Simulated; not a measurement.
Values are calculated unless marked as measured or tabulated.
Db7+, configuration [Rn] 5f12 (the NIST ground configuration). Level of theory: scalar-relativistic Kohn-Sham, PBE, spin-unpolarised, spherical densities, point nucleus (a radial shooting solver on a logarithmic mesh with Libxc functionals).

Normalised radial functions P(r) = r R(r), r in bohr:

```
   r/bohr * 5p, o 6s (the largest magnitude, 1.58, reaches the edge; | marks zero, & curves that meet)
0.0005514                             *o
0.0008493                             * o
 0.001308                             * o
 0.002015                             |* o
 0.003079                             |* o
 0.004743                             | *o
 0.007306                             | o*
  0.01125                             o    *
  0.01733                           o |       *
   0.0267                         o   |       *
  0.04113                           o |   *
  0.06284                       *     |  o
   0.0968                  *          |     o
   0.1491                         o   | *
   0.2297                      o      |               *
   0.3538                        *    |        o
   0.5449  *                          |    o
   0.8394            o *              |
    1.283             o             * |
    1.976                         o   *
    3.043                             &
```

5p: eigenvalue -453.08 eV, 3 radial nodes at r = 0.0499, 0.142, 0.331 bohr, <r> = 0.588 bohr, 90 % of the charge inside 0.833 bohr. 6s: eigenvalue -176.60 eV, 5 radial nodes at r = 0.0117, 0.0504, 0.131, 0.284, 0.598 bohr, <r> = 1.07 bohr, 90 % of the charge inside 1.51 bohr.

Time and hardware: the run behind this took 0.27 s of wall time on one thread (processor not recorded).
